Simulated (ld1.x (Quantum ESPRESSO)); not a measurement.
**Logarithmic derivatives: actinium (Ac), PAW**

actinium (Ac), PAW, made with ld1.x (Quantum ESPRESSO) 7.5 (PBE, scalar-relativistic). Core [Xe] 4f14 5d10, reference 5f0 6s2 6p6 6d1 7s1 7p0 (charge +1). Waves: 6s (bound): rcut 2.35, rcutus 2.50 bohr; 7s (bound): rcut 2.35, rcutus 2.50 bohr; 6p (bound): rcut 3.80, rcutus 4.05 bohr; 7p (bound, empty): rcut 3.80, rcutus 4.05 bohr; 6d (bound): rcut 3.10, rcutus 3.75 bohr; 6d channel at 4.65 Ry: rcut 3.10, rcutus 3.75 bohr; 5f (bound, empty): rcut 1.10, rcutus 1.50 bohr; 5f channel at 4.55 Ry: rcut 1.10, rcutus 1.50 bohr. Local part: all-electron potential smoothed inside 2.50 bohr (lloc = -1). Core correction: Bessel-smoothed model core inside 1.55 bohr. Augmentation charge: BESSEL, radius 1.20 bohr.

The phase is arctan(r·u′/u) with u = r·R(r), unwrapped; energies in Ry, scanned from -5 to 5 Ry. A pole is an energy at which the radial function vanishes at the test radius. The pseudo phase is shifted by a multiple of π to meet the all-electron one at the reference energy, and phase errors are pseudo minus all-electron; the curves can meet again beyond the range given. Levels narrower than the energy grid can be missing from the lists of poles.

```json
{"channel": "p", "radius (bohr)": "4.39", "reference energy (Ry)": "-0.38", "poles, all-electron": "-1.88, 0.79, 4.42", "poles, pseudo": "-1.88, 0.65, 2.59", "unbroken range about the reference energy with phases within 0.05 rad": "below 0.9", "phase error 1 Ry above the reference energy (rad)": "-0.029"}
{"channel": "d", "radius (bohr)": "4.39", "reference energy (Ry)": "-0.55", "poles, all-electron": "-0.32, 2.17", "poles, pseudo": "-0.32, 2.15", "unbroken range about the reference energy with phases within 0.05 rad": "the whole range", "phase error 1 Ry above the reference energy (rad)": "-0.006"}
{"channel": "f", "radius (bohr)": "4.39", "reference energy (Ry)": "-0.41", "poles, all-electron": "-0.37, 1.39, 4.35", "poles, pseudo": "-0.37, 1.40, 4.35", "unbroken range about the reference energy with phases within 0.05 rad": "the whole range", "phase error 1 Ry above the reference energy (rad)": "+0.002"}
```

The ghost test of this file was not conclusive. Its overlap operator is not positive definite in a basis up to 400 Ry (lowest eigenvalue s -435.27), so the file is unfit for use: the generalised eigenproblem breaks down once the basis is large enough, and its test numbers describe a broken file.

Phases in the f channel:

```
E (Ry)  all-electron  pseudo
 -5.00         1.468   1.468
 -4.48         1.462   1.462
 -3.96         1.454   1.454
 -3.44         1.446   1.446
 -2.92         1.435   1.435
 -2.40         1.420   1.420
 -1.88         1.399   1.399
 -1.36         1.365   1.365
 -0.84         1.292   1.292
 -0.32        -1.713  -1.713
  0.20        -2.300  -2.299
  0.72        -4.351  -4.350
  1.24        -4.671  -4.671
  1.76        -4.798  -4.797
  2.28        -4.992  -4.991
  2.80        -6.936  -6.928
  3.32        -7.687  -7.687
  3.84        -7.799  -7.799
  4.36        -7.855  -7.855
  4.88        -7.903  -7.903
```

Cost: the run behind this needed 3.1 s (wall time) on one thread (processor not recorded).
